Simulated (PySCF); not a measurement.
Compound: CH₆B₂O.
Numbering: `[BH2:1][CH2:2][O:3][BH2:4]` (hydrogens: H5, H6 on B1; H7, H8 on C2; H9, H10 on B4)

Structure used (PBE0-D3(BJ)/def2-SVP), in Å, numbered top down from 1:
```
atom  x, y, z in Å
B1     1.7097    0.1241    0.2492
C2     0.3805   -0.0424   -0.5405
O3    -0.7364    0.6688   -0.0479
B4    -1.8332    0.0740    0.4347
H5     2.6863   -0.4463   -0.1780
H6     1.7839    0.7895    1.2531
H7     0.5745    0.2817   -1.5832
H8     0.1579   -1.1277   -0.6252
H9    -2.7123    0.7939    0.8459
H10   -1.9158   -1.1398    0.4440
```

The calculation used PBE0-D3(BJ)/def2-SVP geometry optimisation, gas phase (PySCF).

Masses are those of the commonest isotopes; rigid-rotor values at the optimised geometry. The values belong to one conformer with, in the numbering `[BH2:1][CH2:2][O:3][BH2:4]`, H–B1–C2–O3 -178° and 2°, B1–C2–O3–B4 -115°, C2–O3–B4–H 179° and -1°.

What are A, B and C (MHz)?

Ia = 19.83, Ib = 109.69, Ic = 113.15 u·Å²; 505379 MHz·u·Å²/I gives A = 25491, B = 4607, C = 4466 MHz.

What kind of rotor is it?

A near-prolate asymmetric top: κ = (2 × 4607 − 25491 − 4466)/(25491 − 4466) = -0.99.

Is it planar, by Δ = Ic − Ia − Ib?

Not planar: Δ = Ic − Ia − Ib = -16.36 u·Å². For a rigid frame Δ = −2 Σ m c², so Σ m c² = 8.18 u·Å² lies off the ab plane: 3.73 from hydrogen and 4.46 from heavier atoms. The atom farthest from that plane is 1.42 Å away.

Give the other two planar moments, Paa and Pbb, and the rms extents of the mass along the axes.

Paa = Σ m a² = (Ib + Ic − Ia)/2 = 101.51 and Pbb = Σ m b² = (Ia + Ic − Ib)/2 = 11.65 u·Å². With the mass M = 56.06 u, the rms extents √(P/M) along a, b and c are 1.35, 0.46, 0.38 Å.

List the rotational levels J(Ka,Kc) to J = 3 (MHz).

Above 0(0,0):
J = 1: 1(0,1) 9074, 1(1,1) 29957, 1(1,0) 30098
J = 2: 2(0,2) 27220, 2(1,2) 47963, 2(1,1) 48386, 2(2,1) 111036, 2(2,0) 111037
J = 3: 3(0,3) 54439, 3(1,3) 74972, 3(1,2) 75819, 3(2,2) 138257, 3(2,1) 138261, 3(3,1) 243027, 3(3,0) 243027
Those of J = 1 are B + C, A + C and A + B.

Predict some low-J microwave lines.

The dipole components are |μa| = 1.28 D, |μb| = 1.08 D, |μc| = 0.34 D. Intensities carry the squares of the components, which stand as 1.00 : 0.72 : 0.07 (a : b : c). Some of the stronger lines:

```tsv
type	branch	J(Ka,Kc)	MHz	lower level (cm⁻¹)
a	Q	2(1,1) ← 2(1,2)	423	1.600
a	R	1(0,1) ← 0(0,0)	9074	0.000
a	R	2(1,2) ← 1(1,1)	18006	0.999
a	R	2(0,2) ← 1(0,1)	18147	0.303
a	R	2(1,1) ← 1(1,0)	18288	1.004
c	Q	2(1,2) ← 2(0,2)	20743	0.908
c	Q	1(1,1) ← 1(0,1)	20883	0.303
b	Q	1(1,0) ← 1(0,1)	21024	0.303
b	Q	2(1,1) ← 2(0,2)	21166	0.908
b	R	1(1,1) ← 0(0,0)	29957	0.000
c	R	1(1,0) ← 0(0,0)	30098	0.000
b	R	2(1,2) ← 1(0,1)	38890	0.303
c	R	2(1,1) ← 1(0,1)	39313	0.303
c	Q	2(2,1) ← 2(1,1)	62650	1.614
b	Q	2(2,0) ← 2(1,1)	62650	1.614
b	Q	2(2,1) ← 2(1,2)	63073	1.600
b	R	2(2,1) ← 1(1,0)	80938	1.004
c	R	2(2,0) ← 1(1,0)	80939	1.004
c	R	2(2,1) ← 1(1,1)	81079	0.999
b	R	2(2,0) ← 1(1,1)	81080	0.999
```

Estimate the classical rotational partition function at 10 K, 50 K and 100 K.

Point group C1, symmetry number σ = 1; q = (√π/σ)·√((kT/h)³/(ABC)), k/h = 20836.6 MHz/K: 233 at 10 K, 2600 at 50 K, 7360 at 100 K.

No frequency check. These are rigid-rotor constants of the computed structure; measured ground-state constants (B0) also hold zero-point vibration. Quadrupole hyperfine structure (11B) is left out.

Time and hardware: the PBE0-D3(BJ)/def2-SVP geometry optimisation behind this (10 atoms in its input) took 13 s on one thread of Arm Neoverse V1, with a peak memory of 0.35 GiB. The host was shared with other jobs.
